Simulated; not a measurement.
Cf IV, configuration [Xe] 4f14 5d10 5f9.25 6s1.75 6p6 (fractional occupations, a model configuration). Method: non-relativistic Kohn-Sham, PBE, spin-unpolarised, spherical densities, point nucleus; relativity is left out, which matters for an element this heavy; computed with a radial shooting solver on a logarithmic mesh with Libxc functionals.

X-ray form factor f0, the Fourier transform of the density (f0(0) = 95):

| sin(theta)/lambda (1/angstrom) | f0 (electrons) |
|---|---|
| 0.05 | 94.067 |
| 0.1 | 91.437 |
| 0.15 | 87.554 |
| 0.2 | 82.968 |
| 0.25 | 78.179 |
| 0.3 | 73.535 |
| 0.4 | 65.289 |
| 0.5 | 58.483 |
| 0.6 | 52.781 |
| 0.8 | 43.790 |
| 1 | 37.256 |
| 1.25 | 31.134 |
| 1.5 | 26.078 |
| 2 | 18.409 |

Cost: the run behind this needed 0.18 s of wall time on one thread (processor not recorded).
